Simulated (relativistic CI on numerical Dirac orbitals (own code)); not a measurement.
## Line list: Electric-dipole lines, Pa25+

Calculated at this level of theory: Dirac-Coulomb-Breit CI, separate exchange-only KLI orbitals for each configuration, model QED, unscaled Slater integrals (own radial code, finite nucleus).

CI space (outside the closed core [Kr] 4d10): 4f14 5s2 5p4, 4f14 5s 5p5, 4f14 5s2 5p3 5d, 4f14 5p6, 4f14 5s 5p4 5d, 4f14 5s2 5p3 5f, 4f13 5s2 5p5, 4f14 5s 5p4 5f, 4f14 5s2 5p3 5g, 4f14 5p5 5d, 4f14 5s2 5p3 6s, 4f14 5s 5p3 5d2, 4f14 5s 5p4 5g, 4f14 5s2 5p2 5d 5f, 4f14 5s2 5p3 6p, 4f13 5s2 5p4 5d, 4f14 5p5 6s, 4f14 5s 5p4 6s, 4f14 5s2 5p3 6d, 4f14 5s 5p3 5d 6s, 4f14 5s2 5p2 5f 6s, 4f14 5s2 5p2 5d2, 4f14 5s2 5p 5d3, 4f14 5s 5p2 5d3, 4f14 5s2 5p 5d2 5f, 4f14 5s 5p2 5d2 5f, 4f14 5p4 5d2, 4f14 5p3 5d3, 4f14 5p3 5d2 5f, 4f13 5p5 5d2, 4f14 5s2 5p2 5d 6s, 4f14 5s2 5p 5d2 6s, 4f14 5s 5p2 5d2 6s, 4f14 5s2 5p 5d 5f 6s, 4f14 5s 5p2 5d 5f 6s, 4f14 5p5 5f, 4f13 5p6 5f, 4f14 5s2 5p2 6s2, 4f14 5s2 5p 5d 6s2, 4f14 5s 5p2 5d 6s2, 4f14 5s2 5p 5f 6s2, 4f14 5s 5p2 5f 6s2. Double excitations out of closed p, d and f shells are left out; levels of such configurations are missing from the list, as are those of other unlisted configurations, and high levels can miss mixing partners. These lack a partner that the ground configuration has and come out too high: 4f13 5s2 5p4 5d, 4f14 5s2 5p3 5g, 4f14 5s 5p4 5g, 4f14 5s2 5p3 6p, 4f14 5s2 5p3 6d.

```
λ vac (Å)                       Lower                        Upper   A (s⁻¹)        gf  Branching (%)
   71.570   4f14 5s2 5p3 5d 3F°_4 [9]  4f14 5s2 5p2 5d2 3G_5 [137]  8.67e+11  7.33e+00           97.6
   71.602   4f14 5s2 5p3 5d 3F°_3 [8]  4f14 5s2 5p2 5d2 3F_3 [116]  1.69e+12  9.09e+00           87.9
   71.906   4f14 5s2 5p3 5d 3F°_4 [9]  4f14 5s2 5p2 5d2 3D_3 [136]  1.01e+12  5.46e+00           96.1
   72.756   4f14 5s2 5p3 5d 3F°_4 [9]  4f14 5s2 5p2 5d2 3F_4 [129]  1.28e+12  9.17e+00           97.7
   73.103  4f14 5s2 5p3 5d 3D°_3 [11]  4f14 5s2 5p2 5d2 3F_3 [148]  1.19e+12  6.67e+00           79.3
   73.144       4f14 5s2 5p4 3P_2 [1]   4f14 5s2 5p3 5d 3D°_3 [26]  1.26e+12  7.07e+00           99.9
   73.151       4f14 5s2 5p4 3P_2 [1]   4f14 5s2 5p3 5d 3P°_2 [25]  1.33e+12  5.35e+00           99.7
   73.260       4f14 5s2 5p4 1S_0 [2]   4f14 5s2 5p3 5d 3D°_1 [31]  1.28e+12  3.09e+00           97.2
   74.078       4f14 5s2 5p4 1D_2 [4]   4f14 5s2 5p3 5d 1F°_3 [59]  1.11e+12  6.42e+00          100.0
   76.174   4f14 5s2 5p3 5d 3D°_2 [5]   4f14 5s2 5p2 5d2 5G_3 [99]  6.61e+11  4.02e+00           88.9
   76.282   4f14 5s2 5p3 5d 3F°_3 [8]  4f14 5s2 5p2 5d2 3H_4 [100]  6.07e+11  4.77e+00           97.3
   86.010   4f14 5s2 5p3 5d 3D°_2 [5]     4f14 5s 5p4 5d 3F_3 [81]  5.94e+11  4.61e+00           66.7
   86.348  4f14 5s2 5p3 5d 3G°_4 [20]   4f14 5s2 5p3 5f 1H_5 [191]  9.26e+11  1.14e+01           82.2
   89.099   4f14 5s2 5p3 5d 3F°_3 [8]    4f14 5s2 5p3 5f 3F_4 [74]  5.43e+11  5.82e+00           97.8
   92.896  4f14 5s2 5p3 5d 5D°_4 [23]   4f14 5s2 5p3 5f 5F_5 [177]  7.40e+11  1.05e+01           91.7
   95.163   4f14 5s2 5p3 5d 3F°_4 [9]    4f14 5s2 5p3 5f 3G_5 [75]  4.33e+11  6.47e+00           99.1
   95.864  4f14 5s2 5p3 5d 3D°_3 [11]    4f14 5s2 5p3 5f 3F_4 [91]  7.59e+11  9.41e+00           89.3
   98.810       4f14 5s2 5p4 3P_1 [3]   4f14 5s2 5p3 5d 1D°_2 [37]  5.10e+11  3.73e+00           58.6
   102.59       4f14 5s2 5p4 1D_2 [4]   4f14 5s2 5p3 5d 1F°_3 [36]  5.27e+11  5.83e+00           94.3
   104.42       4f14 5s2 5p4 3P_2 [1]   4f14 5s2 5p3 5d 3D°_3 [11]  3.93e+11  4.49e+00          100.0
```

Terms are leading LS components. Brackets give the number of a level in order of energy, since labels repeat. The list gives strong lines, with weight on those to low levels, without lines whose two gauges differ by over a factor of 2.5, among the lowest 400 of 9481 levels, so that lines to higher ones, which can be the strongest, are missing. Levels whose partners in the same complex of configurations lie outside the list can be far off, and so can their lines. Rates are taken at the computed energies, electric ones in the length gauge.

At this charge energies of transitions that change n are usually good to better than 1 %, and those within a shell (Δn = 0) to a few per cent.

LS names give the leading component of a level, which can be under half, so a name can repeat, a term be missing and a line seem to break the LS rules.

Cost: the run behind this needed 11 s on one thread of Intel Xeon 6975P-C (Granite Rapids). The host was shared with other jobs, which can slow a run.
